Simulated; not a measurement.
Reactions of CH8GeSn, SMILES `[CH3][SnH2][GeH3]`.

Computed with an electronic-structure code on PBE0-D4/def2-TZVP structures; ΔE is electronic, products minus reactants. CBS: MP2 limit from def2 TZ/QZ plus the TZ coupled-cluster correction, frozen cores. This one scheme is used for every species. No spin–orbit coupling; open shells (•) take unrestricted orbitals. def2 core potentials past Kr. For Br, Ge, Sn outer-core shells are correlated without core-valence functions, which leaves a few kJ/mol of doubt a bond. Scalar relativity is left out up to krypton. One conformer a species, not always the lowest. Close contacts that the SMILES don't draw, and that count in the energies: Br···B 2.28 Å in `BC(F)Br`.

(1) Order these by ΔE at CCSD(T)/CBS, lowest first. (Estimate.)
A. `[CH3][SnH2][GeH3]` → `[CH3]`• + `[GeH3][SnH2]`•
B. `[CH3][SnH2][GeH3]` + `O=CBCl` → `[CH3][SnH2][Cl]` + `O=C[BH][GeH3]`
C. `[CH3][SnH2][GeH3]` → `[CH2]` (triplet) + `[GeH3][SnH3]`
D. `[CH3][SnH2][GeH3]` + `BC(F)Br` → `B[CH]([GeH3])Br` + `[CH3][SnH2][F]`
E. `[CH3][SnH2][GeH3]` + H–F → `[F][SnH2][GeH3]` + CH₄
F. `[CH3][SnH2][GeH3]` + `N[SiH2]O[SiH2]N` → `[CH3][SnH2][SiH2]N` + `N[SiH2][O][GeH3]`
G. `[CH3][SnH2][GeH3]` + `OC(F)(F)F` → `FC(F)(F)[O][GeH3]` + `[CH3][SnH3]`
H. `[CH3][SnH2][GeH3]` + `CO[SiH2]SC` → `[CH3][SnH2][CH3]` + `CO[SiH2][S][GeH3]`

Largest T1 diagnostic: 0.018, for `O=C[BH][GeH3]`.

Answers

(1) D (-21.6 kcal/mol), E (-17.0 kcal/mol), H (-9.0 kcal/mol), G (+4.5 kcal/mol), B (+9.8 kcal/mol), F (+29.7 kcal/mol), A (+73.7 kcal/mol), C (+111.3 kcal/mol).

Wall-clock times of runs on species here (2 to 13 atoms): PBE0-D4/def2-TZVP relaxation (23 runs), 0.76 s to 1.8 min each on 2 to 4 threads, plus one NVIDIA H100 GPU for 3 of the runs; PBE0-D4/def2-TZVP vibrational analysis (19 runs), 1.2 s to 3.2 min each on 2 to 4 threads, plus one NVIDIA H100 GPU for one of the runs. They ran on various AMD EPYC, Arm Neoverse and Intel Xeon processors (where recorded). Some hosts and some GPUs were shared with other jobs. The program was a development build.
